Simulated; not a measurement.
Ionisation ladder of lead, from Pb I to Pb VII. Each ion is in the ground configuration listed by NIST, and IE = E(next ion) - E(this ion). Calculated with a radial shooting solver on a logarithmic mesh with Libxc functionals: scalar-relativistic Kohn-Sham, PBE, spin-polarised, spherical densities, finite nucleus; open shells are filled with parallel spins first (spin-orbit coupling, left out, can overturn this in heavy ions); Fermi nuclear charge, rms radius 5.5012 fm.

species,configuration,E (hartree),"IE, Delta-SCF (eV)",-e(HOMO) (eV),HOMO,"IE, NIST (eV)",kind,error (eV)
Pb I,[Hg] 6p2,-20876.0816,6.988,3.939,6p up,7.417,exp.,-0.429
Pb II,[Hg] 6p1,-20875.8248,13.635,10.197,6p up,15.032,exp.,-1.397
Pb III,[Hg],-20875.3237,32.147,27.429,6s,31.937,exp.,+0.210
Pb IV,[Xe] 4f14 5d10 6s1,-20874.1423,42.932,37.943,6s up,42.333,exp.,+0.599
Pb V,[Xe] 4f14 5d10,-20872.5646,69.581,61.670,5d,68.8,semi-emp.,+0.781
Pb VI,[Xe] 4f14 5d9,-20870.0076,85.933,77.668,5d down,83,theory,+3.033
Pb VII,[Xe] 4f14 5d8,-20866.8496,102.95,94.374,5d down,100,theory,+2.8

Reference values: NIST Atomic Spectra Database (exp. = measured, semi-emp. = semi-empirical, theory = theoretical value adopted there). Errors are taken from the NIST values before rounding. The ionisation energy per charge of the ion left behind rises most, in proportion, at Pb III ([Hg]), from 6.818 to 10.716 eV. Against the entries that are not theoretical the mean signed error is -2.4 % and the largest -9.3 %. Open shells are spherical and high-spin; term and fine-structure splittings are not resolved. Spin-orbit splitting is averaged out at the scalar-relativistic level.

Timing: 8 timed runs behind this needed 0.33 to 6.1 s of wall time each (median 0.44 s), on one thread (processor not recorded).
